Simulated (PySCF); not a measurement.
C₆H₆O, SMILES C#CC1=C(C)CO1.

Coordinates come from a r2SCAN-D4/def2-SVP optimisation. The structure was generated by enumeration, and PubChem lists no compound with its InChIKey, so it may never have been made.

Two levels are set side by side: TDDFT-PBE/def2-SVPD (PySCF) and TDDFT-PBE0/def2-SVPD (PySCF). Vertical, same geometry. The lowest singlet is HOMO→LUMO+1 100 % with PBE and HOMO→LUMO+1 97 % with the other functional; states are paired by order. Differences are taken from unrounded values.

| quantity | TDDFT-PBE |
|---|---|
| lowest singlet excitation (eV) | 4.32 |
| lowest triplet excitation (TDA) (eV) | 2.87 |
| first bright state (f over 0.05) (eV) | 4.50 |
| its oscillator strength | 0.18 |

Q: These are the TDDFT-PBE values. What does TDDFT-PBE0 give? (Estimate from the structure and the level; the computed values follow.)

A: 
| quantity | TDDFT-PBE0 | TDDFT-PBE minus TDDFT-PBE0 |
|---|---|---|
| lowest singlet excitation (eV) | 4.87 | -0.55 |
| lowest triplet excitation (TDA) (eV) | 2.91 | -0.04 |
| first bright state (f over 0.05) (eV) | 4.94 | -0.44 |
| its oscillator strength | 0.28 | -0.09 |

A lower first singlet is the usual sign of a functional without exact exchange. Differences between two approximate levels are no errors against the true value.

Rough cost on one machine, each run with all the roots and properties that it gave: TDDFT-PBE0 against TDDFT-PBE about 4 times.
